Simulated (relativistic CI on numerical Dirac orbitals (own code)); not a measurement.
Inner-shell lines of Fr LIX

Method of calculation: Dirac-Coulomb-Breit CI, separate exchange-only KLI orbitals for each configuration, a model potential for QED, valence Slater integrals scaled by 0.9 (own radial code, finite nucleus).

Configuration list (outside the closed core 1s2 2s2 3s2 3p6 3d10): 2p6.4s, 2p5.4s2, 2p5.4s.4d, 2p5.4s.5s, 2p5.4p.4d, 2p6.4p, 2p5.4s.4p. Levels of other configurations are missing.

The table holds the strongest lines. The upper levels have an inner-shell vacancy. Auger decay, open to those above the ionisation limit, is not computed, and radiative decays to configurations outside the model are missing too. Absolute energies can be off by a few tenths of a per cent, and at this charge the scaling can make term splittings too narrow, so close lines can change order. LS names give the leading component, which can be well under half, for lower levels too. Brackets number the levels in order of energy.

```
   λ (Å)                   Upper               Lower   A (s⁻¹)  gA (s⁻¹)
0.818317   2p5.4p.4d 2D_5/2 [61]  2p6.4p 2P°_3/2 [3]  1.35e+14  8.07e+14
0.818024   2p5.4p.4d 2P_3/2 [63]  2p6.4p 2P°_3/2 [3]  1.61e+14  6.44e+14
0.817789  2p5.4s.4d 2P°_3/2 [26]   2p6.4s 2S_1/2 [1]  1.79e+14  7.16e+14
0.817637   2p5.4p.4d 2D_5/2 [65]  2p6.4p 2P°_3/2 [3]  9.64e+14  5.78e+15
 0.81762   2p5.4p.4d 2P_1/2 [44]  2p6.4p 2P°_1/2 [2]  1.31e+15  2.63e+15
0.817519   2p5.4p.4d 2D_3/2 [45]  2p6.4p 2P°_1/2 [2]  1.28e+15  5.13e+15
0.817451  2p5.4s.4d 2P°_3/2 [29]   2p6.4s 2S_1/2 [1]  1.16e+15  4.64e+15
0.817214  2p5.4s.4d 2P°_1/2 [30]   2p6.4s 2S_1/2 [1]  1.26e+15  2.53e+15
 0.81713   2p5.4p.4d 2P_3/2 [68]  2p6.4p 2P°_3/2 [3]  4.51e+14  1.81e+15
0.817084   2p5.4p.4d 2D_5/2 [69]  2p6.4p 2P°_3/2 [3]  2.06e+14  1.24e+15
0.817012   2p5.4p.4d 2P_3/2 [70]  2p6.4p 2P°_3/2 [3]  6.32e+14  2.53e+15
0.816907   2p5.4p.4d 2S_1/2 [71]  2p6.4p 2P°_3/2 [3]  1.01e+15  2.01e+15
0.689036   2p5.4p.4d 2D_3/2 [94]  2p6.4p 2P°_1/2 [2]  8.67e+14  3.47e+15
0.688866  2p5.4p.4d 4D_3/2 [102]  2p6.4p 2P°_3/2 [3]  1.84e+14  7.36e+14
0.688771  2p5.4s.4d 4D°_1/2 [87]   2p6.4s 2S_1/2 [1]  9.04e+14  1.81e+15
0.688641  2p5.4p.4d 4D_3/2 [105]  2p6.4p 2P°_3/2 [3]  6.94e+14  2.77e+15
0.688614  2p5.4s.4d 2P°_3/2 [88]   2p6.4s 2S_1/2 [1]  8.84e+14  3.54e+15
0.688546  2p5.4p.4d 4P_1/2 [106]  2p6.4p 2P°_3/2 [3]  8.74e+14  1.75e+15
0.688538  2p5.4p.4d 2D_5/2 [107]  2p6.4p 2P°_3/2 [3]  8.28e+14  4.97e+15
0.688484   2p5.4p.4d 2P_1/2 [95]  2p6.4p 2P°_1/2 [2]  8.80e+14  1.76e+15
```

The run behind this took 0.45 s on one thread (processor not recorded).
